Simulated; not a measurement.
Reactions of BBr₃ (`BrB(Br)Br`).

Computed with an electronic-structure code on PBE0-D4/def2-TZVP structures; ΔE is electronic, products minus reactants. CCSD(T)/CBS adds triple-zeta CCSD(T) − MP2 to the extrapolated MP2 energy (def2 sets, frozen cores). This one scheme is used for every species. DFT in def2-TZVPP. def2 core potentials past Kr. For Br, Cd, Ga outer-core shells are correlated without core-valence functions, which leaves a few kJ/mol of doubt a bond. Scalar relativity is left out up to krypton. One conformer a species, not always the lowest.

```
                                                           reaction  PBE0-D4 (kJ/mol)  HF/CBS(def2) (kJ/mol)  ωB97M-V (kJ/mol)  r2SCAN-D4 (kJ/mol)
                       `BrB(Br)Br` + `F[SiH]` → `BrBBr` + `F[Si]Br`               -99                   -106              -101                -103
        `BrB(Br)Br` + `C[O][Cd][Cl]` → `COB(Br)Br` + `[Cl][Cd][Br]`              -221                   -264              -227                -215
                  `BrB(Br)Br` + `NB1CCO1` → `NB(Br)Br` + `BrB1CCO1`               -37                    -46               -40                 -38
  `BrB(Br)Br` + `[F][Al]([F])[F]` → `FB(Br)Br` + `[F][Al]([F])[Br]`               -49                    -67               -51                 -50
`BrB(Br)Br` + `C[O][Ga]([F])[F]` → `COB(Br)Br` + `[F][Ga]([F])[Br]`              -147                   -168              -150                -145
```

Problem. Give the CCSD(T)/CBS values in the same order. (Estimate.)

Solution. The program gave: -94, -220, -38, -39, -140 kJ/mol.

Largest T1 diagnostic: 0.016, for `C[O][Cd][Cl]`.

Wall times of runs on species here (3 to 11 atoms): PBE0-D4/def2-TZVPP single point (15 runs), 0.35 to 7 s each; B97M-V/def2-TZVPP single point (14 runs), 0.7 to 15 s each; PBE0-D4/def2-TZVP relaxation (15 runs), 1.9 s to 2 min each; PBE0-D4/def2-TZVP vibrational analysis (13 runs), 3.7 s to 5.2 min each. They ran on 2 to 4 threads of various AMD EPYC, Arm Neoverse and Intel Xeon processors (where recorded). Some hosts were shared, so the times are rough. The program was a development build.
